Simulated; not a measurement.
Consider the redistribution: `CS[BH][GeH3]` + `C[CH2][Ge][NH2]` → `CC[BH][GeH3]` + `C[S][Ge][NH2]`.

Computed with an electronic-structure code on PBE0-D4/def2-TZVP structures; ΔE is electronic, products minus reactants. CBS: MP2 limit from def2 TZ/QZ plus the TZ coupled-cluster correction, frozen cores. DFT in def2-TZVPP. B3LYP here is the variant with VWN-RPA as its local correlation; programs differ in this. For Ge outer-core shells are correlated without core-valence functions, which leaves a few kJ/mol of doubt a bond. Scalar relativity is left out up to krypton. One conformer a species, not always the lowest.

Question: Is it downhill or uphill in electronic energy at CCSD(T)/CBS, and by how much? (Best estimate.)

Answer: The calculation gave: Nearly level: ΔE = -2.6 kJ/mol.

Question: What do these levels give: B3LYP-D4, ωB97X-V, ωB97M-V, B2PLYP, CCSD/def2-TZVPP, HF/def2-QZVPP? (Best estimate.)

Answer: The calculation gave: B3LYP-D4 -10.0, ωB97X-V -7.7, ωB97M-V -7.5, B2PLYP -5.0, CCSD/def2-TZVPP -1.7, HF/def2-QZVPP -19.2 kJ/mol.

Largest T1 diagnostic among the species: 0.014.

In def2-TZVPP, CCSD(T) changes the Hartree–Fock value by +20.3 kJ/mol (the triples alone add +3.2 kJ/mol) and MP2 changes it by +20.1 kJ/mol.

Wall-clock times of runs on species here (9 to 13 atoms): B97M-V/def2-TZVPP single point, 3.7 s on 4 threads; CCSD(T)/def2-TZVPP single point (4 runs), 5.5 s to 4.3 min each on 2 to 4 threads, plus one NVIDIA H100 GPU for one of the runs. They ran on various AMD EPYC, Arm Neoverse and Intel Xeon processors. The hosts and some GPUs were shared, so the times are rough. The program was a development build.
